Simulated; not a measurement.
Reading a saddle point

A first-order saddle point of CH6Cl2Si, closed shell, PBE0-D4/def2-TZVP, with one imaginary mode of 689i cm⁻¹:

Si1  (-0.929, -0.352, -0.216)
C2  (1.140, 0.022, -0.047)
H3  (-0.546, -1.272, -1.322)
H4  (-1.525, -1.209, 0.820)
Cl5  (-2.039, 0.995, -1.270)
H6  (0.302, 0.583, 0.727)
Cl7  (-0.891, 1.288, 1.730)
H8  (1.825, 0.619, 0.570)
H9  (1.257, 0.351, -1.079)
H10  (1.405, -1.026, 0.087)
(Å)

Program: an electronic-structure code. Basis: def2-TZVPP and def2-QZVPP. Cores are frozen in the correlated methods. Extrapolation: Hartree–Fock as exp(−7.88 √X), correlation as X^−2.97.

Task: Which contacts change along the imaginary mode, and what lies on either side? (Judge from chemistry; the calculation decides.)

Result: The calculation gives: The step is CH₅ClSi ([CH3][SiH2][Cl]) + HCl → SiH₂Cl₂ ([Cl][SiH2][Cl]) + CH₄, with the molecules in contact on both sides. Shortening one way: Si1–Cl7, C2–H6; lengthening the same way: Si1–C2, H6–Cl7.
```
   pair  one side (Å)  saddle (Å)  other side (Å)
Si1–Cl7          4.07        2.55            2.04
  C2–H6          3.53        1.27            1.09
 Si1–C2          1.85        2.11            3.95
 H6–Cl7          1.29        1.71            3.24
```

Task: Which side is lower, and how far does the saddle lie above each? (Judge from chemistry; the value comes from the calculation.)

Result: By the calculation: The side with Si1–Cl7, C2–H6 short is lower by 87.8 kJ/mol; the saddle lies 288.3 kJ/mol above it and 200.6 kJ/mol above the other (CCSD(T) at an estimated basis limit (MP2 extrapolated from triple and quadruple zeta, plus CCSD(T) − MP2 in triple zeta); electronic energies).

T1 diagnostic: at most 0.011.

Labels in which every atom is bracketed show which atoms are joined, not bond orders.

For scale, one of the runs: CCSD(T)/def2-TZVPP, 241 basis functions, launched by `dft run in.yaml --threads 4 --pin off --events-out ev --progress --plain --max-ram 9574MiB`. Hardware: 4 CPU threads of an Arm Neoverse V2, shared host. Wall time 81 s; peak host memory 4.2 GiB.
